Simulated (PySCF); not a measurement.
# CH6Ge

The system: CH6Ge, a small molecule; neutral, singlet. The structure, one conformer, was relaxed in the gas phase by PBE0-D3(BJ)/def2-SVP. No frequency run checks that it is a minimum.

SMILES: [CH3][GeH3]

```xyz
8

Ge    0.975    0.156    0.041
C    -0.957   -0.123   -0.019
H     1.611   -0.723    1.135
H     1.295    1.632    0.350
H     1.613   -0.209   -1.314
H    -1.186   -1.175   -0.240
H    -1.411    0.504   -0.799
H    -1.412    0.138    0.947
```
Atoms count from 1 in this order.

Shieldings: GIAO PBE0/pcSseg-2. Shifts are against computed references at the same level: C TMS (σ 184.1 ppm), H TMS (σ 31.24 ppm). Core levels by delta-SCF with SCAN, pcX-2 on the ionised atom and pcseg-1 elsewhere, spin-free X2C; from the vacuum level, for chosen atoms.

(1) Give the NMR and core-level values of the distinct atoms.

(2) By CAM-B3LYP/def2-SVPD (TDDFT singlets, Tamm-Dancoff triplets, ionisation by delta-SCF), where does absorption start, and what does vertical ionisation take?

Answers

(1) 
```csv
atoms,bonded to,σ (ppm),δ (ppm),core level (eV)
Ge1,1 C + 3 H,1559.4,-,-
C2,1 Ge + 3 H,193.4,-9.3,1s 290.42
H3 H4 H5,1 Ge,27.41,3.83,-
H6 H7 H8,1 C,30.99,0.26,-
```

Values are those of this one static structure, with the three H of a rotating XH3 group averaged; atoms that internal rotation interchanges would show their mean in an NMR spectrum.

(2) The lowest singlet lies at 8.23 eV (f 0.028), the strongest of the first 6 at 8.97 eV (f 0.442), the lowest triplet at 7.80 eV; vertical ionisation takes 11.35 eV.

Shieldings and excitations lack spin-orbit coupling, which matters at and next to atoms heavier than Zn.

Run times: 3 timed runs behind this (inputs of 8 atoms) needed 5.1 to 51 s of wall time each, on one thread of Arm Neoverse N1. Among them: PBE0/pcSseg-2 NMR shielding, 20 s; TDDFT CAM-B3LYP/def2-SVPD, 51 s. This isn't a like-for-like benchmark. The hosts were shared with other jobs, which can slow a run.
